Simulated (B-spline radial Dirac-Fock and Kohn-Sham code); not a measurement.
## Scattering functions of Cf¹⁸⁺

System: the Cf¹⁸⁺ ion, configuration [Xe] 4f14 5d10 6s2.

Input of the calculation (task.json; shells as n, l, electrons):

```json
{"items": [{
  "Z": 98,
  "q": 18,
  "cfg": [[1, 0, 2], [2, 0, 2], [2, 1, 6], [3, 0, 2], [3, 1, 6], [3, 2, 10], [4, 0, 2], [4, 1, 6], [4, 2, 10], [4, 3, 14], [5, 0, 2], [5, 1, 6], [5, 2, 10], [6, 0, 2]],
  "A": 251,
  "rrms": 5.8435,
  "do": ["scatter"],
  "s": [0.0, 0.05, 0.1, 0.15, 0.2, 0.25, 0.3, 0.35, 0.4, 0.45, 0.5, 0.6, 0.7, 0.8, 0.9, 1.0, 1.1, 1.2, 1.4, 1.6, 1.8, 2.0, 2.5, 3.0, 3.5, 4.0, 5.0, 6.0],
  "pz": [0, 0.1, 0.2, 0.3, 0.4, 0.5, 0.6, 0.8, 1.0, 1.2, 1.4, 1.6, 1.8, 2.0, 2.5, 3.0, 4.0, 5.0, 7.0, 10.0, 15.0, 20.0, 30.0, 40.0, 60.0, 100.0],
  "hv_scatter": [1000, 8047.8, 17479.3, 20000, 50000, 100000, 500000, 1000000]
}]}
```

Launch: `python xray_run.py task.json out`

Calculated with a radial finite-basis atomic code, using relativistic Hartree-Fock (Dirac-Fock) wave functions, averaged over the configuration. f₀ is the Fourier transform of the spherical electron density, S the Waller-Hartree incoherent function, and s = sin θ/λ. The electron scattering factor follows from the Mott-Bethe formula f_e = 0.023934 Å⁻¹·(Z − f₀)/s².

```tsv
s (Å⁻¹)	f₀	S	f_e (Å)
0	80.000	0.000	–
0.05	79.704	0.286	175.154
0.1	78.833	1.105	45.875
0.15	77.428	2.351	21.883
0.2	75.557	3.884	13.429
0.25	73.303	5.568	9.458
0.3	70.759	7.299	7.244
0.35	68.021	9.021	5.857
0.4	65.176	10.711	4.910
0.45	62.304	12.372	4.219
0.5	59.468	14.012	3.689
0.6	54.093	17.237	2.919
0.7	49.282	20.351	2.380
0.8	45.092	23.306	1.979
0.9	41.474	26.100	1.670
1	38.338	28.743	1.428
1.1	35.584	31.221	1.235
1.2	33.126	33.505	1.078
1.4	28.856	37.461	0.844
1.6	25.230	40.752	0.680
1.8	22.160	43.635	0.560
2	19.639	46.263	0.469
2.5	15.466	52.071	0.316
3	13.189	56.921	0.226
3.5	11.510	60.720	0.169
4	9.935	63.584	0.132
5	7.269	67.568	0.087
6	5.675	70.315	0.061
```

f₀ starts at the number of electrons, 80, and has fallen to half at s ≈ 0.95 Å⁻¹. The sum of ⟨r²⟩ over the electrons is 16.11 bohr². For an ion f_e diverges as s goes to zero, because of the net charge.
